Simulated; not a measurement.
Results of a calculation; reference values are marked as such.
Charge is removed step by step from the 5f down level of neutral darmstadtium, starting from [Rn] 5f(up 7, down 7) 6d9 7s1. Code: a radial shooting solver on a logarithmic mesh with Libxc functionals. Model: scalar-relativistic Kohn-Sham, PBE, spin-polarised, spherical densities, finite nucleus; open shells are filled with parallel spins first (spin-orbit coupling, left out, can overturn this in heavy ions); Fermi nuclear charge, rms radius 6.05 fm (estimated from 0.836 A^(1/3) + 0.57 fm).

removed (e)  E - E(0) (eV)  eigenvalue (eV)  E minus straight line (eV)
0                    0.000          -55.593                       0.000
0.1                  5.642          -57.094                      -0.713
0.2                 11.437          -58.624                      -1.274
0.3                 17.385          -60.181                      -1.681
0.4                 23.490          -61.764                      -1.931
0.5                 29.755          -63.372                      -2.021
0.6                 36.182          -65.003                      -1.950
0.7                 42.773          -66.658                      -1.714
0.8                 49.530          -68.334                      -1.312
0.9                 56.456          -70.032                      -0.742
1                   63.553          -71.750                       0.000

Removing the whole electron costs 63.553 eV by Delta-SCF, against 55.593 eV from minus the eigenvalue at the starting occupation. Slater's transition state (half an electron removed) gives 63.372 eV. Integrating minus the eigenvalue over the occupation (Janak's theorem) gives 63.472 eV. In this scalar-relativistic scheme the density is built from large components alone, so the theorem holds only approximately. The mean slope of the eigenvalue, de/dn, is 16.2 eV per electron.

Cost: 11 timed runs behind this needed 0.46 to 0.66 s of wall time each (median 0.62 s), on one thread (processor not recorded).
